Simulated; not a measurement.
Coupled-cluster diagnostics for ScSi4⁻.

Geometry of the singlet (r2SCAN-D4/def2-SVPD):

```xyz
5

Sc    0.328   -0.920    0.744
Si   -0.654   -2.093   -1.406
Si    0.042    1.607    0.061
Si    0.944    1.282    2.062
Si   -0.661    0.125   -1.460
```

Correlated methods freeze 25 core orbitals; core or outer-core shells of Sc are correlated, in sets that lack core-valence functions. No other spin state of charge -1 was run. Another isomer (singlet) lies 0.41 eV lower at PBE0-D4/def2-TZVPD; other spin states weren't run for this one.

Q: Estimate the CCSD(T) correlation energy, the shares of MP2 and (T), T1 and the reference's ⟨S²⟩ for: charge -1, singlet, own geometry in def2-TZVPPD; and the rough time on 4 threads of Arm Neoverse V1 on a shared host.

A: 
```csv
state,basis,correlation (eV),MP2 share (%),(T) share (%),T1,⟨S²⟩ (pure),wall time,remarks
"charge -1, singlet, own geometry",def2-TZVPPD,-23.941,91.7,8.6,0.037,0.00 (0.00),8.1 min,restricted SCF unstable
```
Customary marks for T1 are 0.02 (closed shells), 0.045 (open shells) and about 0.05 (3d metals). T1 exceeds 0.02 in 1 of 1 rows and 0.045 in 0; the higher it lies, the less the single-reference result can be trusted.
